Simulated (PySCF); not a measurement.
Caution: the highest occupied level lies above zero, a sign of self-interaction error and of too few diffuse functions.

```xyz
4

O     -1.0249     0.3420     0.0415
Al     0.6803     0.9196    -0.0190
H     -1.0916    -0.6174     0.0335
H      1.4362    -0.6442    -0.0560
```

Charge -1, multiplicity 1.

Problem. Give the Mulliken and meta-Löwdin atomic charges from PySCF with B3LYP-D3(BJ)/def2-TZVPD.

Solution. 
| atom | Mulliken (e) | meta-Löwdin (e) |
|---|---|---|
| O1 | -0.41 | -0.83 |
| Al2 | -0.60 | -0.18 |
| H3 | 0.22 | 0.29 |
| H4 | -0.20 | -0.27 |
